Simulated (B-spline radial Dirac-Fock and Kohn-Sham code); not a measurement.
## Energy-loss ionisation edge M3 (3p3/2) of Fl

System: the free flerovium atom, [Rn] 5f14 6d10 7s2 7p2 (predicted ground configuration). The computed values come from a radial finite-basis atomic code: the first Born approximation with generalised oscillator strengths from a Dirac-Hartree-Slater potential (longitudinal and transverse terms; continuum final states only, so no white lines or fine structure). The edge is taken at 7770.9 eV (orbital energy of the model).

The run's input, task.json:

```json
{"items": [{
  "Z": 114,
  "q": 0,
  "cfg": [[1, 0, 2], [2, 0, 2], [2, 1, 6], [3, 0, 2], [3, 1, 6], [3, 2, 10], [4, 0, 2], [4, 1, 6], [4, 2, 10], [4, 3, 14], [5, 0, 2], [5, 1, 6], [5, 2, 10], [5, 3, 14], [6, 0, 2], [6, 1, 6], [6, 2, 10], [7, 0, 2], [7, 1, 2]],
  "A": 290,
  "rrms": 6.1036,
  "do": "eels",
  "beams": [[60, 10], [60, 50], [60, 100], [80, 5], [80, 20], [80, 50], [100, 5], [100, 10], [100, 20], [100, 50], [120, 10], [120, 100], [200, 5], [300, 20]]
}]}
```

Command: `python xray2_run.py task.json out`

Partial cross sections σ(β, Δ) in barn, integrated over a window Δ above the edge and up to the collection semi-angle β, for parallel illumination:

```tsv
E₀ (kV)	β (mrad)	Δ = 25 eV	Δ = 50 eV	Δ = 100 eV	Δ = 200 eV	Δ = 300 eV
60	10	0.0239	0.0510	0.105	0.207	0.302
60	50	0.497	1.06	2.19	4.34	6.37
60	100	1.36	2.94	6.10	12.2	17.9
80	5	0.00848	0.0180	0.0368	0.0726	0.106
80	20	0.128	0.273	0.558	1.10	1.62
80	50	0.626	1.34	2.75	5.45	8.00
100	5	0.0110	0.0233	0.0476	0.0939	0.137
100	10	0.0433	0.0918	0.187	0.370	0.541
100	20	0.163	0.345	0.705	1.39	2.04
100	50	0.725	1.55	3.18	6.31	9.28
120	10	0.0534	0.113	0.230	0.454	0.665
120	100	1.60	3.47	7.24	14.5	21.4
200	5	0.0250	0.0527	0.107	0.211	0.309
300	20	?	?	?	?	?
```

Problem. Give the row for 300 kV and 20 mrad.

Solution. 0.471 b for 25 eV, 0.997 b for 50 eV, 2.04 b for 100 eV, 4.03 b for 200 eV, 5.93 b for 300 eV.
